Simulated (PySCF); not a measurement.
## A single-point calculation

[Ra(CH3)3]− (singlet). PySCF 2.14.0, RKS CAM-B3LYP, Ra CRENBL with ECP78, C def2-SVP, H def2-SVP; non-relativistic Hamiltonian with scalar-relativistic core potentials where named; density fitting; no spin-orbit coupling. Purpose: singlet excitations, Tamm-Dancoff CAM-B3LYP.

```python
mol = gto.M(atom='''
Ra    -0.00000    -0.00000     0.68097
C      2.82986    -0.00448    -0.00513
H      3.10093     0.73374    -0.79325
H      3.49791     0.25062     0.85142
H      3.21839    -0.97819    -0.38135
C     -1.41105     2.45297    -0.00513
H     -2.18590     2.31862    -0.79325
H     -1.96600     2.90397     0.85142
H     -0.76206     3.27631    -0.38135
C     -1.41881    -2.44849    -0.00513
H     -0.91503    -3.05235    -0.79325
H     -1.53191    -3.15459     0.85142
H     -2.45633    -2.29811    -0.38135''',
    basis={'Ra': 'CRENBL', 'C': 'def2-SVP', 'H': 'def2-SVP'},
    ecp={'Ra': 'CRENBL'},
    charge=-1, spin=0)
mf = dft.RKS(mol, xc='CAMB3LYP')
mf.grids.atom_grid = (50, 194)
mf = mf.density_fit()  # fitting sets: Ra AutoAux, C def2-universal-JKFIT, H def2-universal-JKFIT
mf.conv_tol = 1e-08; mf.max_cycle = 55
mf.kernel(dm0)  # dm0: converged density of the relaxed state
td = mf.TDA(); td.nstates = 8; td.kernel()
```

Run from Python with OMP_NUM_THREADS=2; the lines above give its settings. Where DIIS fails, smearing, a level shift and second-order steps follow.
It took 68 s on 2 threads of Arm Neoverse V1 (shared host), from an already converged density.

(1) Where do the frontier levels lie, over both spins?

(2) What are the Mulliken charges and spins?

(3) Which singlet excitations follow (Tamm-Dancoff, 8 states)?

The geometry was relaxed with PBE0 (Ra CRENBL with ECP78, C def2-SVP, H def2-SVP).

## Answers

(1) HOMO -1.88 eV, LUMO 2.72 eV. 

(2) 
| atom | charge (e) | spin (e) |
| --- | --- | --- |
| Ra1 | 0.999 | 0.000 |
| C2 | -0.530 | 0.000 |
| H3 | -0.040 | 0.000 |
| H4 | -0.055 | 0.000 |
| H5 | -0.041 | 0.000 |
| C6 | -0.530 | 0.000 |
| H7 | -0.040 | 0.000 |
| H8 | -0.055 | 0.000 |
| H9 | -0.041 | 0.000 |
| C10 | -0.530 | 0.000 |
| H11 | -0.040 | 0.000 |
| H12 | -0.055 | 0.000 |
| H13 | -0.041 | 0.000 |

(3) 
```
state    eV  oscillator strength
    1  2.46               0.0308
    2  2.46               0.0308
    3  2.91               0.0308
    4  3.21               0.0047
    5  3.21               0.0047
    6  3.30               0.0000
    7  3.39               0.0123
    8  3.39               0.0124
```
For an anion in a basis without diffuse functions, states above the detachment energy aren't bound: they are resonances at best, or continuum confined by the basis.
